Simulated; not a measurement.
The gradient vanishes at this geometry of CH6GaN.

```xyz
9

C     -0.3582    -0.5293    -0.0212
N     -1.3307     0.5300     0.2736
Ga     1.4458     0.1764    -0.4791
H     -0.2181    -1.2878     0.7819
H     -0.6993    -1.1008    -0.9019
H     -2.2041     0.1394     0.6355
H     -0.9757     1.1654     0.9894
H      2.5247    -0.7709    -1.1443
H      1.8156     1.6777    -0.1340
```
Charge 0, spin multiplicity 1.

Problem. Is this stationary point a minimum or a saddle point for PBE/def2-TZVP, restricted? Give the evidence from the Hessian.

Solution. Minimum. Modes (cm⁻¹): 122, 195, 217, 419, 479, 554 (the lowest ones). Another start of this set ends 35.1 kcal/mol lower at this level ([CH3][GaH][NH2]; Cs).
